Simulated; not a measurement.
Computed with an electronic-structure code on PBE0-D4/def2-TZVP structures; ΔE is electronic, products minus reactants. CCSD(T)/CBS adds triple-zeta CCSD(T) − MP2 to the extrapolated MP2 energy (def2 sets, frozen cores). This one scheme is used for every species. Functionals use def2-TZVPP. B3LYP here is the variant with VWN-RPA as its local correlation; programs differ in this. For Ga outer-core shells are correlated without core-valence functions, which leaves a few kJ/mol of doubt a bond. Scalar relativity is left out up to krypton. One conformer a species, not always the lowest.

Consider the hydrogenolysis of a Ga–O bond: `C[O][Ga]([OH])[OH]` + H₂ → `[OH][GaH][OH]` + CH₃OH.

| level | ΔE (kcal/mol) |
| --- | --- |
| PBE-D4 | 5.0 |
| r2SCAN-D4 | 6.5 |
| PBE0-D4 | 4.4 |
| B3LYP-D4 | 5.9 |
| ωB97M-V | 4.9 |
| PBE0 | 3.2 |
| HF/def2-QZVPP | 3.4 |
| SCS-MP2/def2-QZVPP | 7.7 |

(1) What does CCSD(T)/CBS give? (Estimate.)

Largest T1 diagnostic among the species: 0.015.

Results:

(1) Computed: +6.6 kcal/mol. The listed levels differ from it by -1.6, -0.1, -2.2, -0.7, -1.7, -3.4, -3.2, 1.1 kcal/mol.

The D4 term adds +2.1 kcal/mol with B3LYP and +1.2 kcal/mol with PBE0; it sums over pairs of atoms, weighted by their polarisabilities, and B3LYP, whose exchange is more repulsive, gets the larger term. In def2-TZVPP, CCSD(T) changes the Hartree–Fock value by +3.9 kcal/mol (the triples alone add +1.0 kcal/mol) and MP2 changes it by +5.5 kcal/mol.

CCSD(T)/CBS has its own doubt, a few kJ/mol and more with outer-core shells, so smaller differences from it don't rank the levels.

Wall-clock times of runs on species here (2 to 10 atoms): PBE0-D4/def2-TZVPP single point (4 runs), 0.05 to 4.5 s each on 2 to 4 threads; CCSD(T)/def2-QZVPP single point (2 runs), 0.15 to 87 s each on 2 threads. They ran on AMD EPYC 7R13 or Arm Neoverse V1 (where recorded). Some hosts were shared with other jobs. The program was a development build.
